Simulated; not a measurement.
The darmstadtium ion Ds5+, configuration [Rn] 5f14 6d5 (the NIST ground configuration). Calculated with a radial shooting solver on a logarithmic mesh with Libxc functionals: Dirac Kohn-Sham, BLYP, spin-unpolarised, spherical densities, finite nucleus; open shells fill j = l - 1/2 first; Fermi nuclear charge, rms radius 6.05 fm (estimated from 0.836 A^(1/3) + 0.57 fm).

Normalised radial functions P(r) = r R(r) (large component), r in bohr:

r            6s1/2    6p1/2    6d3/2
0.0007164   0.1186   0.0307   0.0000
0.0009631   0.1368   0.0384   0.0001
0.001295    0.1552   0.0480   0.0002
0.001741    0.1722   0.0602   0.0003
0.002341    0.1852   0.0759   0.0005
0.003147    0.1902   0.0959   0.0010
0.004231    0.1817   0.1213   0.0019
0.005688    0.1529   0.1523   0.0036
0.007709    0.0952   0.1890   0.0072
0.01036     0.0083   0.2248   0.0138
0.01394    -0.1020   0.2504   0.0260
0.01874    -0.2108   0.2470   0.0478
0.02519    -0.2690   0.1891   0.0834
0.03387    -0.2148   0.0558   0.1350
0.04553    -0.0167  -0.1396   0.1946
0.06122     0.2509  -0.3129   0.2336
0.0823      0.3731  -0.3109   0.1998
0.1115      0.1256  -0.0200   0.0420
0.15       -0.3477   0.3728  -0.1899
0.2016     -0.4787   0.4213  -0.3172
0.2711      0.0815  -0.0973  -0.1429
0.3645      0.6921  -0.6396   0.2576
0.49        0.3698  -0.3929   0.4676
0.6588     -0.6682   0.5296   0.1653
0.8857     -1.2452   1.1588  -0.4438
1.191      -0.9587   1.0173  -0.8758
1.614      -0.3941   0.4980  -0.8720
2.17       -0.0894   0.1422  -0.5580
2.917      -0.0097   0.0211  -0.2282
3.922      -0.0004   0.0013  -0.0531
5.273      0.0000   0.0000  -0.0057

6s1/2: eigenvalue -177.13 eV, 5 radial nodes at r = 0.0106, 0.0464, 0.121, 0.263, 0.548 bohr, <r> = 0.974 bohr, 90 % of the charge inside 1.37 bohr. 6p1/2: eigenvalue -141.65 eV, 4 radial nodes at r = 0.0371, 0.113, 0.260, 0.561 bohr, <r> = 1.04 bohr, 90 % of the charge inside 1.48 bohr. 6d3/2: eigenvalue -62.561 eV, 3 radial nodes at r = 0.118, 0.303, 0.717 bohr, <r> = 1.57 bohr, 90 % of the charge inside 2.28 bohr.

The run behind this took 0.21 s (wall time) on one thread (processor not recorded).
